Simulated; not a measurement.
Reactions of CH7BOSi, SMILES `CB(O)[SiH3]`.

Gas-phase electronic energies from the program, PBE0-D4/def2-TZVP geometries. CBS: MP2 limit from def2 TZ/QZ plus the TZ coupled-cluster correction, frozen cores. This one scheme is used for every species. Double bonds are as drawn, so ΔE can hold a change between cis and trans. Functionals use def2-TZVPP. def2 core potentials past Kr. For Mo, Sn outer-core shells are correlated without core-valence functions, which leaves a few kJ/mol of doubt a bond. One conformer a species, not always the lowest. Close contacts that the SMILES don't draw, and that count in the energies: O···B 1.66 Å in `BC(O)O`.

| reaction | CCSD(T)/CBS(def2) (kcal/mol) |
| --- | --- |
| `CB(O)[SiH3]` + `CC(C)C#N` → `CB(C)[SiH3]` + `CC(O)C#N` | 44.9 |
| `CB(O)[SiH3]` + `O/C=C/[SiH2]O` → `O[SiH2]/C=C/[SiH3]` + `CB(O)O` | ? |
| `CB(O)[SiH3]` + `NC[SiH2]S` → `NC[SiH2]S[SiH3]` + `CBO` | -20.8 |
| `CB(O)[SiH3]` + CH₃NH₂ → `CNB(C)O` + SiH₄ | -32.0 |
| `CB(O)[SiH3]` + `C=N` → `C=NB(C)[SiH3]` + H₂O | ? |
| `CB(O)[SiH3]` + `BC(O)[SiH3]` → `CB([SiH3])[SiH3]` + `BC(O)O` | ? |
| `CB(O)[SiH3]` + `N[SiH](N)S` → `CN[SiH](N)S` + `OB[SiH3]` | 22.0 |
| `CB(O)[SiH3]` + `[NH]=[Mo](=[NH])([NH2])[OH]` → `C[O][Mo](=[NH])(=[NH])[NH2]` + `OB[SiH3]` | 24.3 |
| `CB(O)[SiH3]` + `C[CH2][SnH2][F]` → `CCB(C)[SiH3]` + `[OH][SnH2][F]` | 23.6 |
| `CB(O)[SiH3]` + HCl → `OB([SiH3])Cl` + CH₄ | -23.6 |

Problem. Fill in the missing values. (Estimate.)

Solution. The calculation gave: `CB(O)[SiH3]` + `O/C=C/[SiH2]O` → `O[SiH2]/C=C/[SiH3]` + `CB(O)O`: -46.2 kcal/mol; `CB(O)[SiH3]` + `C=N` → `C=NB(C)[SiH3]` + H₂O: +4.0 kcal/mol; `CB(O)[SiH3]` + `BC(O)[SiH3]` → `CB([SiH3])[SiH3]` + `BC(O)O`: +49.8 kcal/mol.

Largest T1 diagnostic: 0.022, for `[NH]=[Mo](=[NH])([NH2])[OH]`.

Wall times of runs on species here (2 to 16 atoms): PBE0-D4/def2-TZVPP single point (30 runs), 0.2 to 4.7 s each on 2 to 4 threads, plus one NVIDIA H100 GPU for 3 of the runs; PBE0-D4/def2-TZVP vibrational analysis (22 runs), 0.8 s to 3.3 min each on 2 to 4 threads, plus one NVIDIA H100 GPU for one of the runs. They ran on various AMD EPYC, Arm Neoverse and Intel Xeon processors (where recorded). Some hosts and some GPUs were shared with other jobs. The program was a development build.
